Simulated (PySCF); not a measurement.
PySCF input file for Ga(OH)3(NH3) (GaH₆NO₃), SMILES N.[OH][Ga]([OH])[OH] (of its parts, which are bonded in the computed structure), neutral, multiplicity 1, TDDFT-B3LYP/def2-SVPD. Coordinates come from a r2SCAN-D4/def2-SVP optimisation. One conformer was computed; it need not be the lowest.

```python
import numpy as np
from pyscf import gto, scf, dft, tdscf

mol = gto.M(
    atom='''
    Ga    0.00000000   -0.00000002    0.19138080
    O     1.32452692    1.20526784    0.45373325
    H     2.01862637    0.85674992    1.02624034
    O     0.38152916   -1.74970793    0.45373303
    H    -0.26734587   -2.17655678    1.02624015
    O    -1.70605604    0.54443997    0.45373329
    H    -1.75128041    1.31980660    1.02624048
    N    -0.00000005    0.00000015   -1.88622194
    H    -0.91481665    0.29407632   -2.23252288
    H     0.20273084   -0.93929229   -2.23252301
    H     0.71208563    0.64521653   -2.23252289
    ''',
    basis='def2-SVPD',
    charge=0,
    spin=0,
    symmetry=True,
    max_memory=1600,
    verbose=4,
)
mf = dft.RKS(mol, xc='b3lyp').density_fit(auxbasis='def2-universal-jkfit')
mf.grids.level = 3
mf.conv_tol = 1e-9
mf.max_cycle = 100
mf.kernel()
mf.grids = dft.Grids(mol).set(level=1).build(with_non0tab=True)  # coarser grid for the response kernel
td = tdscf.TDDFT(mf)
td.singlet = True
td.nstates = 10
td.conv_tol = 1e-4
td.positive_eig_threshold = 1e-6
td.kernel(x0=td.get_init_guess(mf, 15))
td.analyze()
tt = tdscf.TDA(mf)
tt.singlet = False
tt.nstates = 4
tt.conv_tol = 1e-4
tt.positive_eig_threshold = 1e-6
tt.kernel(x0=tt.get_init_guess(mf, 9))
tt.analyze(verbose=3)
```

Log of the run:

```
PySCF version 2.14.0

[INPUT] verbose = 4
[INPUT] num. atoms = 11
[INPUT] num. electrons = 68
[INPUT] charge = 0
[INPUT] spin (= nelec alpha-beta = 2S) = 0
[INPUT] symmetry True subgroup None
[INPUT] Mole.unit = angstrom
[INPUT] Symbol           X                Y                Z      unit          X                Y                Z       unit  Magmom
[INPUT]  1 Ga     0.000000000000  -0.000000020000   0.191380800000 AA    0.000000000000  -0.000000037795   0.361657297500 Bohr   0.0
[INPUT]  2 O      1.324526920000   1.205267840000   0.453733250000 AA    2.502993123414   2.277626124346   0.857431576109 Bohr   0.0
[INPUT]  3 H      2.018626370000   0.856749920000   1.026240340000 AA    3.814650987125   1.619022706043   1.939313180581 Bohr   0.0
[INPUT]  4 O      0.381529160000  -1.749707930000   0.453733030000 AA    0.720985620935  -3.306468785680   0.857431160369 Bohr   0.0
[INPUT]  5 H     -0.267345870000  -2.176556780000   1.026240150000 AA   -0.505210474834  -4.113096208765   1.939312821533 Bohr   0.0
[INPUT]  6 O     -1.706056040000   0.544439970000   0.453733290000 AA   -3.223978668760   1.028842434566   0.857431651698 Bohr   0.0
[INPUT]  7 H     -1.751280410000   1.319806600000   1.026240480000 AA   -3.309440342216   2.494073011393   1.939313445142 Bohr   0.0
[INPUT]  8 N     -0.000000050000   0.000000150000  -1.886221940000 AA   -0.000000094486   0.000000283459  -3.564442876746 Bohr   0.0
[INPUT]  9 H     -0.914816650000   0.294076320000  -2.232522880000 AA   -1.728752922692   0.555723704520  -4.218856810025 Bohr   0.0
[INPUT] 10 H      0.202730840000  -0.939292290000  -2.232523010000 AA    0.383105764603  -1.775005179016  -4.218857055690 Bohr   0.0
[INPUT] 11 H      0.712085630000   0.645216530000  -2.232522890000 AA    1.345646817938   1.219282532742  -4.218856828922 Bohr   0.0

nuclear repulsion = 424.186837289923
point group symmetry = C3, use subgroup C1
symmetry origin: [-3.33481078e-09 -6.39172067e-09 -8.33702623e-10]
symmetry axis x: [ 9.81654813e-01 -1.90666796e-01  6.31671047e-08]
symmetry axis y: [1.90666796e-01 9.81654813e-01 5.48981451e-08]
symmetry axis z: [-7.24755459e-08 -4.18471587e-08  1.00000000e+00]
num. orbitals of irrep A = 175
number of shells = 73
number of NR pGTOs = 269
number of NR cGTOs = 175
basis = def2-SVPD
ecp = {}


******** <class 'pyscf.df.df_jk.DFRKS'> ********
method = DFRKS
initial guess = minao
damping factor = 0
level_shift factor = 0
DIIS = <class 'pyscf.scf.diis.CDIIS'>
diis_start_cycle = 1
diis_space = 8
diis_damp = 0
SCF conv_tol = 1e-09
SCF conv_tol_grad = None
SCF max_cycles = 100
direct_scf = False
XC library pyscf.dft.libxc version 7.1.2
    S. Lehtola, C. Steigemann, M. J. T. Oliveira, and M. A. L. Marques,  SoftwareX 7, 1–5 (2018)
XC functionals = b3lyp
    P. J. Stephens, F. J. Devlin, C. F. Chabalowski, and M. J. Frisch,  J. Phys. Chem. 98, 11623 (1994)
radial grids:
    Treutler-Ahlrichs [JCP 102, 346 (1995); DOI:10.1063/1.469408] (M4) radial grids

becke partition: Becke, JCP 88, 2547 (1988); DOI:10.1063/1.454033
pruning grids: <function nwchem_prune>
grids dens level: 3
symmetrized grids: True
atomic radii adjust function: <function treutler_atomic_radii_adjust>
small_rho_cutoff = 0
Set gradient conv threshold to 3.16228e-05
Initial guess from minao.
tot grids = 135904
******** <class 'pyscf.df.df.DF'> ********
auxbasis = def2-universal-jkfit
init E= -2208.20014899367
  HOMO = -0.3827077841515  LUMO = -0.0889481180539295  gap/eV = 7.99361
cycle= 1 E= -2208.26390215544  delta_E= -0.0638  |g|= 1.42  |ddm|= 4.69
  HOMO = -0.0972817738776662  LUMO = -0.0168009155818352  gap/eV = 2.19000
cycle= 2 E= -2207.20861782267  delta_E= 1.06  |g|=  2.7  |ddm|= 5.96
  HOMO = -0.300648953539827  LUMO = -0.038135265153465  gap/eV = 7.14336
cycle= 3 E= -2208.63210815197  delta_E= -1.42  |g|= 0.152  |ddm|= 4.83
  HOMO = -0.285262879048461  LUMO = -0.0353771653890056  gap/eV = 6.79974
cycle= 4 E= -2208.63473038836  delta_E= -0.00262  |g|= 0.106  |ddm|= 0.295
  HOMO = -0.286367551385106  LUMO = -0.0330378135007394  gap/eV = 6.89345
cycle= 5 E= -2208.63651086615  delta_E= -0.00178  |g|= 0.00968  |ddm|= 0.101
  HOMO = -0.286793783423508  LUMO = -0.0332661339911589  gap/eV = 6.89884
cycle= 6 E= -2208.63652742707  delta_E= -1.66e-05  |g|= 0.00353  |ddm|= 0.0152
  HOMO = -0.286848795745604  LUMO = -0.0332372229709068  gap/eV = 6.90112
cycle= 7 E= -2208.63652928657  delta_E= -1.86e-06  |g|= 0.000897  |ddm|= 0.00364
  HOMO = -0.286963791590881  LUMO = -0.0332754307521066  gap/eV = 6.90321
cycle= 8 E= -2208.63652942201  delta_E= -1.35e-07  |g|= 0.000143  |ddm|= 0.00153
  HOMO = -0.286953206588719  LUMO = -0.0332671425051418  gap/eV = 6.90315
cycle= 9 E= -2208.63652942706  delta_E= -5.05e-09  |g|= 1.67e-05  |ddm|= 0.00031
  HOMO = -0.286953664794986  LUMO = -0.0332670839226501  gap/eV = 6.90316
cycle= 10 E= -2208.63652942711  delta_E= -5.55e-11  |g|= 6.46e-06  |ddm|= 4.1e-05
  HOMO = -0.28695278057905  LUMO = -0.0332670447260988  gap/eV = 6.90314
Extra cycle  E= -2208.6365294271  delta_E= 1.14e-11  |g|= 1.24e-05  |ddm|= 1.87e-05
converged SCF energy = -2208.6365294271
tot grids = 42912
Overwritten attributes  positive_eig_threshold  of <class 'pyscf.tdscf.rks.TDDFT'>


******** <class 'pyscf.tdscf.rks.TDDFT'> for <class 'pyscf.df.df_jk.DFRKS'> ********
nstates = 10 singlet
deg_eia_thresh = 1.000e-03
wfnsym = None
conv_tol = 0.0001
eigh lindep = 1e-12
eigh level_shift = 0
eigh max_cycle = 100


Excitation energies (eV)
[6.00168605 6.0017611  6.02899085 6.85605384 6.85607636 7.15440279
 7.24155981 7.24160889 7.81699692 7.84389138]

** Singlet excitation energies and oscillator strengths **
Excited State   1:    A      6.00169 eV    206.58 nm  f=0.0381
      34 -> 35       -0.69807
Excited State   2:    A      6.00176 eV    206.58 nm  f=0.0381
      33 -> 35        0.69807
Excited State   3:    A      6.02899 eV    205.65 nm  f=0.0859
      32 -> 35       -0.69809
Excited State   4:    A      6.85605 eV    180.84 nm  f=0.0313
      30 -> 35       -0.20866
      31 -> 35       -0.64490
      34 -> 36       -0.14734
Excited State   5:    A      6.85608 eV    180.84 nm  f=0.0313
      30 -> 35       -0.64490
      31 -> 35        0.20866
      33 -> 36        0.14735
Excited State   6:    A      7.15440 eV    173.30 nm  f=0.0009
      32 -> 36        0.68550
Excited State   7:    A      7.24156 eV    171.21 nm  f=0.0365
      31 -> 35        0.13752
      34 -> 36       -0.66356
Excited State   8:    A      7.24161 eV    171.21 nm  f=0.0365
      30 -> 35       -0.13751
      33 -> 36       -0.66356
Excited State   9:    A      7.81700 eV    158.61 nm  f=0.0514
      29 -> 35       -0.39102
      33 -> 37        0.38792
      34 -> 38        0.38771
Excited State  10:    A      7.84389 eV    158.06 nm  f=0.0025
      30 -> 36       -0.25576
      31 -> 36       -0.13411
      32 -> 37       -0.19670
      32 -> 38       -0.36270
      33 -> 37        0.16211
      33 -> 38       -0.27806
      34 -> 37       -0.27782
      34 -> 38       -0.16260

** Transition electric dipole moments (AU) **
state          X           Y           Z        Dip. S.      Osc.
  1        -0.3503      0.3695      0.0008      0.2592      0.0381
  2         0.3695      0.3503     -0.0005      0.2592      0.0381
  3         0.0006     -0.0000      0.7626      0.5815      0.0859
  4        -0.4009     -0.1598      0.0001      0.1862      0.0313
  5        -0.1599      0.4008     -0.0000      0.1862      0.0313
  6        -0.0001     -0.0000     -0.0723      0.0052      0.0009
  7         0.3841     -0.2416     -0.0000      0.2059      0.0365
  8         0.2416      0.3841      0.0000      0.2059      0.0365
  9        -0.0001      0.0001     -0.5182      0.2685      0.0514
 10         0.1134     -0.0186      0.0000      0.0132      0.0025

** Transition velocity dipole moments (imaginary part, AU) **
state          X           Y           Z        Dip. S.      Osc.
  1        -0.0786      0.0838      0.0002      0.0132      0.0399
  2         0.0838      0.0786     -0.0001      0.0132      0.0399
  3         0.0001     -0.0000      0.1718      0.0295      0.0888
  4        -0.1067     -0.0413      0.0000      0.0131      0.0347
  5        -0.0413      0.1067     -0.0000      0.0131      0.0347
  6        -0.0000     -0.0000     -0.0212      0.0004      0.0011
  7         0.1043     -0.0660     -0.0000      0.0152      0.0382
  8         0.0660      0.1043      0.0000      0.0152      0.0382
  9        -0.0000      0.0000     -0.1478      0.0218      0.0507
 10         0.0360     -0.0069      0.0000      0.0013      0.0031

** Transition magnetic dipole moments (imaginary part, AU) **
state          X           Y           Z
  1         0.0801      0.5954     -0.0005
  2         0.5954     -0.0801      0.0003
  3         0.0004     -0.0007     -0.4604
  4         0.1528      0.0946      0.0001
  5         0.0946     -0.1527     -0.0000
  6        -0.0000      0.0001     -0.2737
  7        -0.2341     -0.1814     -0.0000
  8         0.1814     -0.2340      0.0001
  9        -0.0001     -0.0001     -0.1487
 10        -0.2324      0.0580     -0.0003
Overwritten attributes  positive_eig_threshold  of <class 'pyscf.tdscf.rks.TDA'>


******** <class 'pyscf.tdscf.rks.TDA'> for <class 'pyscf.df.df_jk.DFRKS'> ********
nstates = 4 triplet
deg_eia_thresh = 1.000e-03
wfnsym = None
conv_tol = 0.0001
eigh lindep = 1e-12
eigh level_shift = 0
eigh max_cycle = 100


Excitation energies (eV)
[5.76789434 5.76794659 5.78614649 6.59421016]

** Triplet excitation energies and oscillator strengths **
Excited State   1:    A      5.76789 eV    214.96 nm  f=0.0000
Excited State   2:    A      5.76795 eV    214.95 nm  f=0.0000
Excited State   3:    A      5.78615 eV    214.28 nm  f=0.0000
Excited State   4:    A      6.59421 eV    188.02 nm  f=0.0000
```

The run crashed.
